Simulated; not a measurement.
S+, 15 electrons, occupied as [Ne] 3s2 3p3 (the NIST ground configuration). All-electron calculation, Dirac Kohn-Sham, PBE, spin-unpolarised, spherical densities, point nucleus; open shells fill j = l - 1/2 first. Program: a radial shooting solver on a logarithmic mesh with Libxc functionals.

Spin-orbit splittings of the eigenvalues, e(l+1/2) - e(l-1/2), with zeta = 2 splitting/(2l+1) and mean radii in bohr:

| shell | occ. | splitting (eV) | zeta (eV) | <r> j=l-1/2 | <r> j=l+1/2 |
|---|---|---|---|---|---|
| 2p | 6 | 1.264 | 0.8426 | 0.4407 | 0.4430 |
| 3p | 3 | 0.09892 | 0.06595 | 1.891 | 1.898 |

The run behind this took 0.1 s on one thread (processor not recorded).
